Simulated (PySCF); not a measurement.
## What settings do to a single point of [Au(CN)2]−

The sound run of [Au(CN)2]− (singlet) uses PySCF 2.14.0, RKS r2SCAN, Au def2-SVP with ECP60, C def2-SVP, N def2-SVP; non-relativistic Hamiltonian with scalar-relativistic core potentials where named; density fitting; no spin-orbit coupling, grid (50, 194), threshold 1e-8 Eh and 55 cycles, at the relaxed geometry:

```xyz
5

Au    0.0000    0.0000    0.0000
C     0.0000    0.0000    1.9963
N     0.0000    0.0000    3.1688
C     0.0000    0.0000   -1.9963
N     0.0000    0.0000   -3.1688
```

There Au1 has a Mulliken charge of -0.14 e and the dipole about the centre of mass is 0.00 D. Each run below changes one thing and starts from free metal ions and neutral atoms unless it says otherwise; with 55 cycles, smearing, a level shift and second-order steps follow where DIIS fails, and their cycles count. Energy shifts count from the sound run.

```json
{"change": "start from a density of up to 30 smeared cycles (not counted)", "outcome": "converged", "cycles": "7", "energy shift (eV)": "0.0000", "largest force component (eV/Å)": "0.00", "charge on Au1 (e)": "-0.14", "dipole about the centre of mass (D)": "0.00"}
{"change": "threshold 1e-05", "outcome": "converged", "cycles": "8", "energy shift (eV)": "0.0001", "largest force component (eV/Å)": "0.01", "charge on Au1 (e)": "-0.14", "dipole about the centre of mass (D)": "0.00"}
{"change": "cycle limit 5", "outcome": "not converged", "cycles": "5", "energy shift (eV)": "–", "largest force component (eV/Å)": "–", "charge on Au1 (e)": "–", "dipole about the centre of mass (D)": "–"}
{"change": "grid (10, 14)", "outcome": "converged", "cycles": "10", "energy shift (eV)": "7.51", "largest force component (eV/Å)": "7.25", "charge on Au1 (e)": "-0.05", "dipole about the centre of mass (D)": "0.00"}
```

Problem. How does the run with this change end: all coordinates × 1.12?

Solution. outcome converged, cycles 12, energy shift (eV) 2.49, largest force component (eV/Å) 10.56, charge on Au1 (e) -0.03, dipole about the centre of mass (D) 0.00.

Unsound on purpose, so not properties of the compound: grid (10, 14).

Forces carry noise of the integration grid, about 0.01 to 0.03 eV/Å.

No frequency check is given that shows the relaxed geometry to be a minimum.

Time and hardware: 7 timed runs behind this (inputs of 5 atoms; 1 unconverged or failed) lasted 1.1 to 14 s of wall time each (median 2.8 s), on 2 threads of Arm Neoverse V1. The hosts were shared with other jobs, which can slow a run.
